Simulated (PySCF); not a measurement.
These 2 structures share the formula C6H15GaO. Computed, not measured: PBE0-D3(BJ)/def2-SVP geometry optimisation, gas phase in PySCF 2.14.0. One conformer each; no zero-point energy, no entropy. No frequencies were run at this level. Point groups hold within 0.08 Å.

Question: Rank from lowest to highest electronic energy at this level (kcal/mol).
A. `[CH3:1][CH2:2][GaH2-:3][O+:4]1[CH2:5][CH2:6][CH2:7][CH2:8]1` with C1–C2–Ga3–O4 88°, C2–Ga3–O4–C5 -31°, Ga3–O4–C5–C6 -103°, O4–C5–C6–C7 -11°, C5–C6–C7–C8 -12°, C6–C7–C8–O4 32°
B. `[CH3:1][CH2:2][C@H:3]1[CH2:4][CH2:5][O+:6]([GaH3-:7])[CH2:8]1` with C1–C2–C3–C4 176°, C2–C3–C4–C5 119°, C3–C4–C5–O6 -21°, C4–C5–O6–Ga7 -104°, C5–O6–C8–C3 -40°

Answer: A (0.0), B (0.1).

Neighbours under 2.5 kcal/mol apart (C[CH2][GaH2-][O+]1CCCC1 and CC[C@H]1CC[O+]([GaH3-])C1) can change places with a better method, another conformer or zero-point energy.

```tsv
SMILES	E (Eh)	E rel (kcal/mol)	dipole (D)	point group	A, B, C (MHz)
C[CH2][GaH2-][O+]1CCCC1	-2236.64705	0.0	4.34	C1	2123, 942.5, 754.9
CC[C@H]1CC[O+]([GaH3-])C1	-2236.64697	0.1	4.73	C1	1910, 868.7, 693.7
```

Q: How do the relative energies change in single points at PBE0/pcSseg-1 (no added dispersion term) on the same geometries?

A: 
```tsv
SMILES	PBE0-D3(BJ)/def2-SVP (kcal/mol)	PBE0/pcSseg-1 (kcal/mol)	shift
C[CH2][GaH2-][O+]1CCCC1	0.0	0.0	0.0
CC[C@H]1CC[O+]([GaH3-])C1	0.1	1.5	+1.4
```

Each column counts from its own lowest isomer. The order is unchanged; the largest shift is 1.4 kcal/mol.

Wall time of the runs with 23 atoms in the input: PBE0/pcSseg-1 NMR shielding (2 runs), 40 to 73 s each; PBE0-D3(BJ)/def2-SVP geometry optimisation (2 runs), 2.8 to 3.8 min each. They ran on one thread of Arm Neoverse V2. Each time covers all that its run computed. The hosts were shared, so the times are rough.
